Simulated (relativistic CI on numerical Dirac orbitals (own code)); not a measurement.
# What each ingredient does to the levels of Md26+

Base calculation: Dirac-Coulomb-Breit CI, separate exchange-only KLI orbitals for each configuration, QED by a radiative potential, unscaled Slater integrals.

Configuration list (outside the closed core [Kr] 4d10 4f14): 5s2.5p6.5d7, 5s2.5p6.5d6.5f, 5s2.5p5.5d8, 5s2.5p4.5d9, 5s2.5p6.5d6.6s, 5s2.5p6.5d6.5g, 5s.5p6.5d8, 5s2.5p6.5d6.6p, 5s2.5p6.5d5.5f.6s, 5s2.5p6.5d5.6s2, 5p6.5d9, 5s2.5p6.5d6.6d, 5s2.5p6.5d5.6p2, 5s2.5p6.5d6.7s, 5s.5p5.5d9, 5s.5p6.5d6.6s2. Levels of other configurations are missing.

The lowest level and the first level of each name with at least 55 % of one term (blank where a level has no safe partner in the second run):

| Level | Base (cm⁻¹) | Shift (cm⁻¹) |
| --- | --- | --- |
| 5s2.5p6.5d7 4F_9/2 | 0 | 0 |
| 5s2.5p6.5d7 4F_7/2 | 144434 | -144434 |
| 5s2.5p6.5d7 4P_5/2 | 167677 | -141660 |
| 5s2.5p6.5d7 2H_11/2 | 181625 | -137173 |
| 5s2.5p6.5d7 2F_5/2 | 199226 |  |
| 5s2.5p6.5d7 2D_3/2 | 236288 |  |
| 5s2.5p6.5d7 4F_5/2 | 305615 |  |
| 5s2.5p5.5d8 4G°_11/2 | 1177775 | -203085 |

At this charge energies of transitions that change n are usually good to better than 1 %, and those within a shell (Δn = 0) to a few per cent. Terms inside the open d or f shell come out 10 to 20 % too wide with unscaled integrals.

(1) One thing was changed in a second run, which moved the levels as shown. Which?
A. configuration mixing switched off
B. non-relativistic limit
C. QED terms removed
D. Breit term removed
E. P86 correlation estimate

Results:

(1) B. Non-relativistic limit. Without relativity the fine structure collapses and s electrons lose their extra binding.

LS names give the leading component of a level, which can be under half, so a name can repeat, a term be missing and a line seem to break the LS rules.

Of two timed runs behind this, the shorter took 2 s of wall time and the longer 2.6 s, on one thread (processor not recorded).
